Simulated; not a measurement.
Stepwise reaction of `NB(O)O` with methanol, as a gas-phase model of exchange steps in deposition or etching. ΔE in kJ/mol; ΔG adds harmonic PBE0-D4 terms to CCSD(T)/CBS, at 1 bar.

Gas-phase electronic energies from the program, PBE0-D4/def2-TZVP geometries. CBS: MP2 limit from def2 TZ/QZ plus the TZ coupled-cluster correction, frozen cores. This one scheme is used for every species. Functionals use def2-TZVPP. B3LYP here is the variant with VWN-RPA as its local correlation; programs differ in this. Each species was taken in one conformer, which may not be the lowest.

```
step                              reaction  PBE-D4  B3LYP-D4  ωB97M-V  CCSD(T)/CBS  ΔG(600 K)
   2  `COB(N)O` + CH₃OH → `COB(N)OC` + H₂O     0.7      -1.0     -0.3         -3.7       -1.7
```

Q: Give the row of step 1, `NB(O)O` + CH₃OH → `COB(N)O` + H₂O. (Best estimate.)

A: The calculation gave: 
```csv
step,reaction,PBE-D4,B3LYP-D4,ωB97M-V,CCSD(T)/CBS,ΔG(600 K)
1,`NB(O)O` + CH₃OH → `COB(N)O` + H₂O,-5.2,-5.9,-5.5,-8.5,-1.6
```

Q: By hand: ΔE of the 2 steps together at CCSD(T)/CBS.

A: (-8.5) + (-3.7) = -12.2 kJ/mol, or -6.1 kJ/mol a step.

In ΔE the steps differ by no more than 4.8 kJ/mol. ΔG lies between -1.7 and -1.6 kJ/mol a step. PBE-D4 differs from CCSD(T)/CBS by 3.3 to 4.4 kJ/mol a step. Isolated molecules leave out the surface, adducts and barriers. Largest T1 diagnostic: 0.011.

Wall-clock times of runs on species here (3 to 14 atoms): PBE-D4/def2-TZVPP single point (5 runs), 0.25 to 2.7 s each; B3LYP-D4/def2-TZVPP single point (5 runs), 0.25 to 3.5 s each; wB97M-V/def2-TZVPP single point (5 runs), 0.55 to 9 s each; PBE0-D4/def2-TZVP vibrational analysis (5 runs), 0.8 s to 2.7 min each. They ran on 2 to 8 threads of Arm Neoverse V1 (where recorded). Some hosts were shared with other jobs. The program was a development build.
